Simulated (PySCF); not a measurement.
The geometry has Ih symmetry (within 0.05 Å) and had no frequency check at the DFT level, so a distortion to lower symmetry isn't ruled out.

Delta-SCF ions had no search for a lower state. 

## [B12Br12]2- (charge -2, multiplicity 1)

The numbers are results of PBE0-D3(BJ)/def2-SVPD // B3LYP-D3(BJ)/def2-SVP (PySCF 2.14.0), not measurements.

```json
{
 "HOMO": "-1.94 eV",
 "vertical detachment energy (Delta-SCF)": "3.03 eV",
 "total_energy": "-848485.64 eV",
 "cost": "about 2.3 core-hours (a rough figure)"
}
```

```xyz
24

B     -0.8096     1.3024     0.7330
B      0.5345     1.5587    -0.4169
B     -0.5345    -1.5588     0.4169
B      1.0281    -0.9146     0.9979
B     -1.0281     0.9146    -0.9979
B      0.8580     0.8539     1.1933
B     -0.5044    -0.2261     1.6073
B      0.8096    -1.3024    -0.7330
B     -0.8580    -0.8539    -1.1933
B      0.5044     0.2261    -1.6074
B      1.6702     0.1886    -0.2530
B     -1.6702    -0.1886     0.2530
Br    -1.7459     2.8087     1.5806
Br     1.1525     3.3614    -0.8990
Br    -1.1525    -3.3614     0.8989
Br     2.2170    -1.9722     2.1519
Br    -2.2170     1.9721    -2.1519
Br     1.8503     1.8413     2.5732
Br    -1.0879    -0.4876     3.4661
Br     1.7459    -2.8087    -1.5806
Br    -1.8503    -1.8413    -2.5732
Br     1.0879     0.4876    -3.4661
Br     3.6017     0.4067    -0.5458
Br    -3.6017    -0.4067     0.5458
```
Charge -2, spin multiplicity 1.
